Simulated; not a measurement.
Reactions of BClFH3OSi (`FB(Cl)O[SiH3]`).

Gas-phase electronic energies from the program, PBE0-D4/def2-TZVP geometries. CCSD(T)/CBS adds triple-zeta CCSD(T) − MP2 to the extrapolated MP2 energy (def2 sets, frozen cores). Small cases extrapolate CCSD(T) itself. For Br, Ga outer-core shells are correlated without core-valence functions, which leaves a few kJ/mol of doubt a bond. Scalar relativity is left out up to krypton. Each species was taken in one conformer, which may not be the lowest.

(1) Order these by ΔE at CCSD(T)/CBS, lowest first. (Estimate.)
A. `FB(Cl)O[SiH3]` + CH₃OH → `COB(F)O[SiH3]` + HCl
B. `FB(Cl)O[SiH3]` + H₂ → `[SiH3]OBCl` + H–F
C. `FB(Cl)O[SiH3]` + `B[SiH2]C` → `FBO[SiH3]` + `C[SiH2]BCl`
D. `FB(Cl)O[SiH3]` → `B[Si](O)(F)Cl`
E. `FB(Cl)O[SiH3]` + `C=[CH][GaH2]` → `[SiH3]OBCl` + `C=[C](F)[GaH2]`
F. `FB(Cl)O[SiH3]` + H₂ → `FBO[SiH3]` + HCl
G. `FB(Cl)O[SiH3]` + NH₃ → `NB(Cl)O[SiH3]` + H–F
H. `FB(Cl)O[SiH3]` + `F[Si]1(Br)BC1` → `[SiH3]OB(Cl)Br` + `F[Si]1(F)BC1`

Largest T1 diagnostic: 0.014, for `F[Si]1(F)BC1`.

Extrapolated directly: `FB(Cl)O[SiH3]` + H₂ → `[SiH3]OBCl` + H–F.

Answers

(1) A (-0.57 eV), C (-0.30 eV), H (+0.17 eV), G (+0.27 eV), F (+0.57 eV), B (+1.12 eV), D (+1.30 eV), E (+2.12 eV).

Wall times of runs on species here (2 to 12 atoms): PBE0-D4/def2-TZVP relaxation (18 runs), 0.15 s to 3.1 min each; PBE0-D4/def2-TZVP vibrational analysis (17 runs), 0.15 s to 3.7 min each. They ran on 2 to 4 threads of various AMD EPYC, Arm Neoverse and Intel Xeon processors (where recorded). Some hosts were shared, so the times are rough. The program was a development build.
